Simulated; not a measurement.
Calculated with an electronic-structure code (gas phase, PBE0-D4/def2-TZVP geometries, no zero-point term in ΔE). CCSD(T)/CBS is the MP2 limit (def2-TZVPP, def2-QZVPP) plus CCSD(T) − MP2 in def2-TZVPP, frozen cores. DFT in def2-TZVPP. B3LYP here is the variant with VWN-RPA as its local correlation; programs differ in this. HSE06 is defined as in plane-wave codes. Each species was taken in one conformer, which may not be the lowest.

`CC(C)CCl` + `Cc1cccnc1` → `Cc1cncc(C)c1` + `CCCCl`  (formal exchange of groups at a C–C bond)

| level | ΔE (kJ/mol) | difference from CCSD(T)/CBS |
| --- | --- | --- |
| PBE-D4 | -9.2 | -6.1 |
| revPBE-D4 | -8.4 | -5.3 |
| BLYP-D4 | -8.7 | -5.6 |
| B97M-V | -6.9 | -3.8 |
| B3LYP-D4 | -8.0 | -4.9 |
| r2SCAN0-D4 | -6.6 | -3.5 |
| HSE06-D4 | -8.2 | -5.1 |
| ωB97M-V | -4.4 | -1.3 |
| B2PLYP | -6.7 | -3.6 |
| PBE | -9.6 | -6.5 |
| revPBE | -10.9 | -7.8 |
| HSE06 | -8.4 | -5.3 |
| MP2/def2-SVP | -7.1 | -4.0 |
| CCSD/def2-SVP | -5.3 | -2.2 |
| MP2/def2-TZVPP | -5.1 | -2.0 |
| CCSD(T)/def2-TZVPP | -3.4 | -0.3 |
| CCSD(T)/CBS | -3.1 | 0 |

Largest T1 diagnostic among the species: 0.011.

Leaving LDA and LC-ωPBE aside and taking each functional with its dispersion term where it has one, the values spread over 4.8 kJ/mol, from PBE-D4 to ωB97M-V. From BLYP to BHLYP (50 % exact exchange), in def2-TZVPP and without D4, ΔE moves by +3.3 kJ/mol.

CCSD(T)/CBS has its own doubt, a few kJ/mol and more with outer-core shells, so smaller differences from it don't rank the levels.

Wall-clock times of runs on species here (11 to 17 atoms): revPBE-D4/def2-TZVPP single point (4 runs), 3 to 15 s each on 2 to 4 threads, plus one NVIDIA H100 GPU for 2 of the runs; PBE0-D4/def2-TZVP vibrational analysis (3 runs), 2.9 to 5 min each on 2 to 4 threads, plus one NVIDIA H100 GPU for one of the runs. They ran on various AMD EPYC, Arm Neoverse and Intel Xeon processors. The hosts and some GPUs were shared, so the times are rough. The program was a development build.
